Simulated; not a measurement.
Reactions of `N[SiH](O)O`.

Gas-phase electronic energies from the program, PBE0-D4/def2-TZVP geometries. CCSD(T)/CBS is the MP2 limit (def2-TZVPP, def2-QZVPP) plus CCSD(T) − MP2 in def2-TZVPP, frozen cores. Small cases extrapolate CCSD(T) itself. Open shells (•) are unrestricted, without spin–orbit coupling. Each species was taken in one conformer, which may not be the lowest.

Question: Order these by ΔE at CCSD(T)/CBS, lowest first. (Best estimate.)
A. `N[SiH](O)O` + `N[Si@@H](Cl)[C@H](O)F` → `N[Si@H](Cl)[Si@@H](N)O` + `OC(O)F`
B. `N[SiH](O)O` + `NCC1BN1` → `NC[SiH](O)O` + `NC1BN1`
C. `N[SiH](O)O` + `COC(C)=N` → `CO[Si](N)(O)O` + `CC=N`
D. `N[SiH](O)O` + H• → `N[SiH]([O])O`• + H₂
E. `N[SiH](O)O` → hydrogen peroxide + `N[SiH]`
F. `N[SiH](O)O` + `C=CCC#N` → `C=C[Si](N)(O)O` + acetonitrile
G. `N[SiH](O)O` → H₂O + `N[Si]O`
H. `N[SiH](O)O` + `[OH]`• → `N[SiH]([O])O`• + H₂O

Answer: C (-109.9 kJ/mol), F (-42.0 kJ/mol), H (+6.8 kJ/mol), D (+75.5 kJ/mol), B (+104.8 kJ/mol), A (+127.9 kJ/mol), G (+251.7 kJ/mol), E (+733.0 kJ/mol).

Largest T1 diagnostic: 0.015, for `N[SiH]([O])O`•.

Extrapolated directly: `N[SiH](O)O` + H• → `N[SiH]([O])O`• + H₂; `N[SiH](O)O` + `[OH]`• → `N[SiH]([O])O`• + H₂O; `N[SiH](O)O` → H₂O + `N[Si]O`; `N[SiH](O)O` → hydrogen peroxide + `N[SiH]`.

Wall times of runs on species here: PBE0-D4/def2-TZVP relaxation (20 runs), 0.15 s to 2.8 min each. They ran on 2 to 4 threads of various AMD EPYC, Arm Neoverse and Intel Xeon processors (where recorded), plus one NVIDIA H100 GPU for 3 of the runs. Some shared hosts and GPUs; development build.
